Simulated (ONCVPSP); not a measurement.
Before and after: ONCV potential for neptunium

ONCVPSP 4.0.1 input, shortened (lines: element, Z, core and valence counts, functional; n l f; lmax; l rc ep ncon nbas qcut; lloc lpopt rc5 dvloc0; l nproj debl; icmod fcfact rcfact), LDA (Perdew-Zunger), scalar-relativistic:

```
  Np 93.00   13    5        3      upf
    1    0    2.00
    2    0    2.00
    2    1    6.00
    3    0    2.00
    3    1    6.00
    3    2   10.00
    4    0    2.00
    4    1    6.00
    4    2   10.00
    4    3   14.00
    5    0    2.00
    5    1    6.00
    5    2   10.00
    5    3    4.00
    6    0    2.00
    6    1    6.00
    6    2    1.00
    7    0    2.00
    3
    0    2.05    0.00    4    8    5.60
    1    2.45    0.00    4    9    5.40
    2    2.75    0.00    5    8    3.30
    3    1.60    0.00    3    8   10.30
    4    5    1.00    0.00
    0    2    2.00
    1    1    3.10
    2    3    1.00
    3    2    0.50
    1    0.55    0.00
```

All-electron outer shells of the reference configuration (LDA (Perdew-Zunger), scalar-relativistic, ld1.x):

```csv
shell,level (eV),outermost node (bohr),outermost maximum (bohr)
5d,-104.67,0.42,0.78
6s,-50.18,0.76,1.31
6p,-24.13,0.87,1.58
7s,-4.48,1.71,3.38
5f,-4.41,0.43,1.02
6d,-2.42,1.05,2.38
```

Change: local potential polynomial inside 1.55 bohr (lpopt 2, dvloc0 4 Ha).

Cutoffs: the cutoffs (Ha) at which the residual kinetic energy of the hardest occupied pseudo-wave falls to 1 and 0.1 mHa per electron; they do not see the model core or the augmentation charge, which bear on the density cutoff. Errors are all-electron minus pseudo energies relative to the spin-unpolarised reference configuration.

Task: How do hardness, ghosts and transferability respond?

Result: The potential gets neither clearly harder nor softer (41 Ha and 46 Ha → 41 Ha and 46 Ha); the bound ghost in p, s disappears; the lowest positive-energy flag moves from d at 49.8 eV to s at 220.2 eV; the errors of the 3 common tests hardly move. In the separable form a ghost depends on how the local part lies against the semilocal potential of the channel, so the choice of the local part can create or remove one.

| quantity | base | changed |
| --- | --- | --- |
| cutoff, loose | 41 Ha | 41 Ha |
| cutoff, tight | 46 Ha | 46 Ha |
| bound ghosts | s, p | none |
| GHOST(+) flags under 300 eV | d at 49.8 eV, s at 161.2 eV | s at 220.2 eV |
| tests with a reliable result | 3 of 4 | 3 of 4 |
| error for 5f4 6s2 6p6 6d1 7s1, meV [ΔE 7.05 eV] | -4.0 | -4.0 |
| error for 5f4 6s2 6p6 6d1 7s0, meV [ΔE 19.61 eV] | -11 | -11 |
| error for 5f4 6s2 6p5 6d1 7s2, meV [ΔE 28.60 eV] | -51 | -50 |
| s: phases at 2.08 bohr within 0.05 rad from the reference energy up to (Ha; the scan ends near 5) | to the end of the scan | to the end of the scan |
| p: phases at 2.49 bohr within 0.05 rad from the reference energy up to (Ha; the scan ends near 5) | 0.4 | 0.3 |
| d: phases at 2.79 bohr within 0.05 rad from the reference energy up to (Ha; the scan ends near 5) | to the end of the scan | to the end of the scan |
| f: phases at 1.62 bohr within 0.05 rad from the reference energy up to (Ha; the scan ends near 5) | 3.5 | 3.8 |
| rms error of d²Exc/dni dnj with the model core, mHa | 0.73 | 0.73 |

 A true bound ghost makes a file unfit for plane-wave use even where its test errors are small: the radial tests pick states by their node count and pass the ghost by.

The phases are scanned on a grid, which can step over a narrow ghost, so a range of agreement may be shorter than given.

Timing: of two timed runs behind this, the shorter took 4.9 s of wall time and the longer 5 s, on one thread (processor not recorded).
